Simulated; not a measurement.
A set of 12 reactions (group exchange), with CCSD(T)/CBS values in kJ/mol:

```json
{"reaction": "`C[SiH2]CC=S` + SiH₄ → `[SiH3][SiH2]CC=S` + CH₄", "ΔE": "-7.8"}
{"reaction": "`[SeH]C1CC=N1` + `CSC` → `CSC[SeH]` + `C1=NCC1`", "ΔE": "4.8"}
{"reaction": "`C[Se]C(F)(F)F` + `CC=N` → `C[Se]CC=N` + `FC(F)F`", "ΔE": "-18.5"}
{"reaction": "`OC[Si](O)(O)O` + `C=CCS` → `O[Si](O)(O)S` + `C=CCCO`", "ΔE": "-100.7"}
{"reaction": "`C[Si](S)(Cl)Cl` + `CCC(C)C#N` → `C[Si](Cl)(Cl)C#N` + `CCC(C)S`", "ΔE": "69.7"}
{"reaction": "`[SeH]C1CC=N1` + `BC` → `BCC1CC=N1` + H₂Se", "ΔE": "-7.6"}
{"reaction": "`N[SiH]1C=N1` + `C=N` → `N=C[SiH]1C=N1` + NH₃", "ΔE": "62.7"}
{"reaction": "`[OH][AlH][BH][SeH]` + `C=CC=[Se]` → `C=CC(=[Se])[SeH]` + `[BH2][AlH][OH]`", "ΔE": "133.1"}
{"reaction": "`B[N](C)[GeH3]` + `C[SiH2]Cl` → `C[SiH](Cl)[GeH3]` + `BNC`", "ΔE": "-15.8"}
{"reaction": "`CB(O)O` + CH₃OH → `OCB(O)O` + CH₄", "ΔE": "-24.5"}
{"reaction": "`[CH3][SnH]([F])[SiH2]F` + `NC(=O)S` → `[CH3][SnH]([F])[SH]` + `NC(=O)[SiH2]F`", "ΔE": "-77.3"}
{"reaction": "`C/C=N/C(=O)O` + CH₄ → `C/C=N/C(C)=O` + H₂O", "ΔE": "26.4"}
```

Calculated with an electronic-structure code (gas phase, PBE0-D4/def2-TZVP geometries, no zero-point term in ΔE). CBS: MP2 limit from def2 TZ/QZ plus the TZ coupled-cluster correction, frozen cores. This one scheme is used for every species. Double bonds are as drawn, so ΔE can hold a change between cis and trans. Functionals use def2-TZVPP. B3LYP here is the variant with VWN-RPA as its local correlation; programs differ in this. def2 core potentials past Kr. For Ge, Se, Sn outer-core shells are correlated without core-valence functions, which leaves a few kJ/mol of doubt a bond. Scalar relativity is left out up to krypton. One conformer a species, not always the lowest.

Task: Give the mean, mean absolute and largest difference (level minus CCSD(T)/CBS, kJ/mol) for: PBE-D4, r2SCAN-D4, PBE0-D4, B2PLYP, PBE, r2SCAN, B3LYP, HF/def2-TZVPP, MP2/def2-TZVPP, SCS-MP2/def2-TZVPP, CCSD/def2-TZVPP, HF/def2-QZVPP, SCS-MP2/def2-QZVPP, MP2/CBS(def2). (Estimate.)

Result: the program gave:
| level | mean | mean absolute | largest |
| --- | --- | --- | --- |
| PBE-D4 | -0.1 | 9.0 | -17.8 |
| r2SCAN-D4 | 1.5 | 6.2 | 17.8 |
| PBE0-D4 | 0.3 | 6.1 | -14.6 |
| B2PLYP | 2.1 | 3.1 | 11.9 |
| PBE | 1.2 | 9.2 | -18.6 |
| r2SCAN | 1.9 | 6.2 | 18.6 |
| B3LYP | 3.1 | 5.6 | 15.3 |
| HF/def2-TZVPP | 5.2 | 7.7 | 20.8 |
| MP2/def2-TZVPP | 0.3 | 4.1 | 9.4 |
| SCS-MP2/def2-TZVPP | 1.3 | 4.7 | 12.2 |
| CCSD/def2-TZVPP | 1.2 | 2.3 | 6.2 |
| HF/def2-QZVPP | 5.2 | 8.1 | 21.7 |
| SCS-MP2/def2-QZVPP | 0.9 | 4.1 | -10.2 |
| MP2/CBS(def2) | -0.3 | 3.6 | -8.9 |

The largest T1 diagnostic in the set is 0.018, for `C=CC=[Se]` (customary mark 0.02).

CCSD(T)/CBS is a level of theory with its own doubt, and the functionals carry their triple-zeta basis error, so these figures describe this set and don't rank the functionals.

Wall-clock times of runs on species here (3 to 15 atoms): PBE-D4/def2-TZVPP single point (45 runs), 0.25 to 21 s each on 2 to 4 threads, plus one NVIDIA H100 GPU for one of the runs; r2SCAN-D4/def2-TZVPP single point (45 runs), 0.45 to 20 s each on 2 to 4 threads, plus one NVIDIA H100 GPU for one of the runs; PBE0-D4/def2-TZVP relaxation (45 runs), 0.8 to 83 s each on 2 to 4 threads, plus one NVIDIA H100 GPU for 4 of the runs; PBE0-D4/def2-TZVP vibrational analysis (37 runs), 0.8 s to 4.7 min each on 2 to 4 threads, plus one NVIDIA H100 GPU for 3 of the runs. They ran on various AMD EPYC, Arm Neoverse and Intel Xeon processors (where recorded). Some hosts and some GPUs were shared, and the program was a development build.
